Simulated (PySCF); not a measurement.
## Steps of a relaxation of [Ho(CO3)]+

[Ho(CO3)]+ (singlet in the valence; each metal's 4f electrons, 10 of them, lie in its core potential, out of spins and levels). PySCF 2.14.0, RKS PBE0, Ho lcecp-1-SVP with ECP56, O def2-SVP, C def2-SVP; non-relativistic Hamiltonian with scalar-relativistic core potentials where named; density fitting; no spin-orbit coupling. Origin of the start: template. Columns: position (Å) and force (eV/Å). Energies are counted from the last step; some of the 8 steps are shown. Forces carry noise of the integration grid, about 0.01 to 0.03 eV/Å.

Run from Python with OMP_NUM_THREADS=2. Where DIIS fails, smearing, a level shift and second-order steps follow.
It took 21 s on 2 threads of Arm Neoverse V1 (shared host), from the converged density of the start.

```xyz
5
step 0  E = 2.705 eV
Ho    0.0000    0.0000   -0.7529     0.00    0.00    6.50
O     1.1000    0.0000    1.4195     0.42    0.00   -4.50
O    -1.1000    0.0000    1.4195    -0.42    0.00   -4.50
C     0.0000    0.0000    2.0995     0.00    0.00    5.89
O     0.0000    0.0000    3.3495     0.00    0.00   -3.39
```

```xyz
5
step 2  E = 0.239 eV
Ho    0.0000    0.0000   -0.3669     0.00    0.00   -2.30
O     1.0928    0.0000    1.2251     0.40    0.00    2.52
O    -1.0928    0.0000    1.2251    -0.40    0.00    2.52
C     0.0000    0.0000    2.1538     0.00    0.00   -4.81
O     0.0000    0.0000    3.2980     0.00    0.00    2.07
```

```xyz
5
step 5  E = 0.001 eV
Ho    0.0000    0.0000   -0.3893     0.00    0.00   -0.14
O     1.1002    0.0000    1.2685    -0.01    0.00    0.12
O    -1.1002    0.0000    1.2685     0.01    0.00    0.12
C     0.0000    0.0000    2.1066     0.00    0.00    0.07
O     0.0000    0.0000    3.2807     0.00    0.00   -0.18
```

Q: Where does the relaxation end?

A: It converges at step 7 in C2v:
```xyz
5
step 7  E = 0
Ho    0.0000    0.0000   -0.3918
O     1.0998    0.0000    1.2707
O    -1.0998    0.0000    1.2707
C     0.0000    0.0000    2.1064
O     0.0000    0.0000    3.2791
```

Q: How did the contacts change?

A: 
```tsv
contact	start (Å)	end (Å)
Ho1–O2 (CO3)	2.435	1.993
```


An lcecp potential fixes the number of 4f electrons, so in runs with it no electron can move into or out of that shell.
